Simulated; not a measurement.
Reaction (redistribution): `C#C[SiH](OC)OC` + `N#[C][InH2]` → `CO[SiH](C#N)OC` + `C#[C][InH2]`

Program: an electronic-structure code. Geometries: PBE0-D4/def2-TZVP. ΔE: electronic, gas phase. CCSD(T)/CBS is the MP2 limit (def2-TZVPP, def2-QZVPP) plus CCSD(T) − MP2 in def2-TZVPP, frozen cores. DFT in def2-TZVPP. B3LYP here is the variant with VWN-RPA as its local correlation; programs differ in this. Elements past krypton have def2 core potentials. For In outer-core shells are correlated without core-valence functions, which leaves a few kJ/mol of doubt a bond. One conformer a species, not always the lowest.

```
 level  ΔE (eV)
B2PLYP     0.20
 B3LYP     0.21
```

Question: What does CCSD(T)/CBS give? (Best estimate.)

Answer: the program gave: +0.21 eV. The listed levels differ from it by -0.01, 0.00 eV.

Largest T1 diagnostic among the species: 0.015.

CCSD(T)/CBS has its own doubt, a few kJ/mol and more with outer-core shells, so smaller differences from it don't rank the levels.

Wall times of runs on species here: PBE0-D4/def2-TZVP vibrational analysis (2 runs), 37 to 46 s each. They ran on 2 threads (processor not recorded). Development build of the program.
